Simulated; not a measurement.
Calculated with an electronic-structure code (gas phase, PBE0-D4/def2-TZVP geometries, no zero-point term in ΔE). CCSD(T)/CBS is the MP2 limit (def2-TZVPP, def2-QZVPP) plus CCSD(T) − MP2 in def2-TZVPP, frozen cores. DFT in def2-TZVPP. HSE06 is defined as in plane-wave codes. For Br, Ge outer-core shells are correlated without core-valence functions, which leaves a few kJ/mol of doubt a bond. Scalar relativity is left out up to krypton.

`C[B](Cl)[GeH3]` + HBr → `CB(Cl)Br` + GeH₄  (cleavage of the B–Ge bond)

`C[B](Cl)[GeH3]`:

Cartesian coordinates in Å:
```
C -0.168 1.305 -0.925
B 0.466 -0.051 -0.513
Cl 1.780 -0.726 -1.461
Ge -0.144 -1.145 1.140
H -1.261 1.235 -0.935
H 0.182 1.700 -1.880
H 0.059 2.039 -0.140
H -0.784 -2.470 0.683
H -1.183 -0.390 1.990
H 1.052 -1.497 2.042
```

HBr:

Z-matrix (Å, degrees):
```
Br
H 1 1.420
```

`CB(Cl)Br`:

Z-matrix (Å, degrees):
```
C
B 1 1.551
H 1 1.090 2 113.2
H 1 1.095 2 110.0 3 122.4
H 1 1.095 2 109.6 3 -121.8
Cl 2 1.745 1 122.3 3 1.7
Br 2 1.918 1 120.0 3 -178.5
```

GeH₄:

```xyz
5

Ge    0.000    0.000    0.000
H    -0.723    1.309   -0.341
H     0.991    0.246    1.145
H     0.759   -0.501   -1.235
H    -1.027   -1.055    0.431
```

```csv
level,ΔE (kcal/mol),difference from CCSD(T)/CBS
B97M-V,-22.9,-1.9
PBE0-D4,-21.0,0.0
HSE06-D4,-21.0,0.0
B2PLYP,-22.0,-1.0
PBE,-20.7,0.3
BLYP,-20.8,0.2
PBE0,-21.2,-0.2
BHLYP,-22.1,-1.1
LC-ωPBE,-21.2,-0.2
RPA@PBE/def2-TZVPP,-20.6,0.4
MP2/def2-SVP,-25.1,-4.1
CCSD(T)/def2-SVP,-23.3,-2.3
MP2/def2-TZVPP,-23.0,-2.0
SCS-MP2/def2-TZVPP,-22.5,-1.5
SCS-MP2/def2-QZVPP,-22.6,-1.6
CCSD/CBS(def2),-20.9,0.1
CCSD(T)/CBS,-21.0,0
```

Largest T1 diagnostic among the species: 0.012.

At CCSD(T), def2-SVP lies −2.3 kcal/mol from the extrapolated value and def2-TZVPP −0.1 kcal/mol. Leaving LDA and LC-ωPBE aside and taking each functional with its dispersion term where it has one, the values, not all of them listed here, spread over 2.4 kcal/mol, from B97M-V to PBE-D4. From BLYP to BHLYP (50 % exact exchange), in def2-TZVPP and without D4, ΔE moves by −1.3 kcal/mol.

CCSD(T)/CBS has its own doubt, a few kJ/mol and more with outer-core shells, so smaller differences from it don't rank the levels.

Wall times of runs on species here (2 to 10 atoms): PBE-D4/def2-TZVPP single point (4 runs), 0.55 to 4.1 s each on 2 to 4 threads; CCSD(T)/def2-SVP single point (4 runs), 0.45 to 7.5 s each on 2 to 4 threads; CCSD(T)/def2-QZVPP single point (3 runs), 6.5 to 33 s each on 2 threads, plus one NVIDIA H100 GPU for one of the runs; PBE0-D4/def2-TZVP vibrational analysis (4 runs), 3.5 s to 3.1 min each on 2 to 4 threads. They ran on AMD EPYC 7R13 or Arm Neoverse V1 (where recorded). Some hosts and some GPUs were shared, and the program was a development build.
